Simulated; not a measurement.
All-electron atom: K II in [Ar]. Calculated with a radial shooting solver on a logarithmic mesh with Libxc functionals: scalar-relativistic Kohn-Sham, Wu-Cohen GGA, spin-unpolarised, spherical densities, point nucleus.

Local quantities along the radius. ELF = 1/(1 + alpha^2) is the electron localisation function; alpha = (tau - tau_W)/tau_unif compares the Pauli kinetic energy density with that of the uniform gas. tau is taken from the large components.

```
   r/bohr * ELF (the largest magnitude, 1, reaches the edge; | marks zero)
 0.005434 |                                                      *
 0.006853 |                                                      *
 0.008711 |                                                      *
  0.01107 |                                                      *
  0.01408 |                                                      *
   0.0179 |                                                      *
  0.02275 |                                                      *
  0.02892 |                                                      *
  0.03677 |                                                      *
  0.04637 |                                                     *
  0.05895 |                                                    *
  0.07494 |                                             *
  0.09526 |                           *
   0.1211 |              *
    0.154 |               *
   0.1957 |                             *
   0.2488 |                                          *
   0.3138 |                                              *
   0.3989 |                                            *
   0.5071 |                        *
   0.6446 |     *
   0.8195 |               *
    1.042 |                                           *
    1.324 |                                                *
    1.684 |                                             *
    2.123 |                                     *
    2.699 |                  *
    3.431 |   *
    4.362 *
```

On this mesh the ELF has minima near r = 0.14, 0.64 bohr, which separate the shells, and maxima near 0.31 (0.85), 1.3 (0.88).

Run time: the run behind this needed 0.06 s (wall time) on one thread (processor not recorded).
